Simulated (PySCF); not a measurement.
CH₆O₂Si. Atoms are numbered in the order given.

```xyz
10

Si    -0.0766     0.3322     0.0000
C      1.7105    -0.1455     0.0000
O     -0.7442    -0.3040    -1.3864
O     -0.7442    -0.3040     1.3864
H     -0.3055     1.8141     0.0000
H      1.8012    -1.2427     0.0000
H      2.2212     0.2414     0.8942
H      2.2212     0.2414    -0.8942
H     -1.6108     0.0156    -1.6494
H     -1.6108     0.0156     1.6494
```
Charge 0, spin multiplicity 1.

Geometry: PBE0-D3(BJ)/def2-SVP. One conformer was computed; it need not be the lowest.

The numbers are results of r2SCAN/def2-TZVP in PySCF, not measurements.

ESP charges are fitted to the potential on shells at 1.4 to 2.0 van der Waals radii. Atomic charges (e):

```tsv
atom	IAO	Mulliken	ESP fit	meta-Löwdin	Löwdin
Si1	1.36	0.63	0.93	1.21	0.00
C2	-0.78	-0.47	-0.73	-0.64	-0.44
O3	-0.81	-0.54	-0.68	-0.76	-0.13
O4	-0.81	-0.54	-0.68	-0.76	-0.13
H5	-0.20	-0.09	-0.21	-0.17	-0.06
H6	0.17	0.13	0.23	0.14	0.14
H7	0.17	0.12	0.18	0.14	0.13
H8	0.17	0.12	0.18	0.14	0.13
H9	0.37	0.32	0.39	0.35	0.17
H10	0.37	0.32	0.39	0.35	0.17
```

Computed Mayer and Wiberg (Löwdin basis) orders of the bonds:
```
bond    Mayer  Wiberg
------  -----  ------
Si1–C2   1.02    1.22
Si1–O3   1.18    1.66
Si1–O4   1.18    1.66
Si1–H5   0.93    0.90
C2–H6    0.94    0.89
C2–H7    0.95    0.90
C2–H8    0.95    0.90
O3–H9    0.88    1.03
O4–H10   0.88    1.03
```
